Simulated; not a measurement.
Reactions of `CCC(N)=O`.

Calculated with an electronic-structure code (gas phase, PBE0-D4/def2-TZVP geometries, no zero-point term in ΔE). CCSD(T)/CBS is the MP2 limit (def2-TZVPP, def2-QZVPP) plus CCSD(T) − MP2 in def2-TZVPP, frozen cores. This one scheme is used for every species, atoms too. Functionals use def2-TZVPP. Open shells (•) are unrestricted, without spin–orbit coupling. Spin–orbit coupling would lower the free atoms: a little for C, O. Bonds to Ge are less sure, by a few kJ/mol each and by 10 to 20 or more in all where they break to atoms, as the def2 sets lack core-valence functions. Scalar relativity is left out up to krypton. One conformer a species, not always the lowest.

```csv
reaction,CCSD/CBS(def2) (kJ/mol),PBE-D4 (kJ/mol),ωB97X-V (kJ/mol),CCSD(T)/CBS(def2) (kJ/mol)
`CCC(N)=O` → 3 C• + 7 H• + N• + O•,4783,5014,4882,4860
`CCC(N)=O` + `[OH][GeH]([F])[F]` → `CC[O][GeH]([F])[F]` + `NC=O`,74,69,71,74
`CCC(N)=O` → `C=C(N)OC`,140,142,145,140
`CCC(N)=O` → `CC(N)C=O`,97,110,105,97
`CCC(N)=O` → `COCC=N`,180,191,187,180
`CCC(N)=O` → `C=C(O)NC`,122,123,129,122
`CCC(N)=O` + `CC[SiH2]S` → `CCC[SiH2]S` + `CC(N)=O`,-2,-2,-1,-2
`CCC(N)=O` + CH₃OH → `CCC(=O)OC` + NH₃,-17,-13,-17,-19
`CCC(N)=O` + `B1CN[SiH2]1` → `CN1CB[SiH2]1` + `CC(N)=O`,24,15,21,24
`CCC(N)=O` + H₂ → `NC=O` + `CC`,-38,-36,-34,-34
```

Largest T1 diagnostic: 0.016, for `NC=O`.

Wall-clock times of runs on species here: PBE0-D4/def2-TZVP vibrational analysis (15 runs), 0.15 s to 3.7 min each. They ran on 2 to 4 threads of various AMD EPYC, Arm Neoverse and Intel Xeon processors (where recorded), plus one NVIDIA H100 GPU for 2 of the runs. Some shared hosts and GPUs; development build.
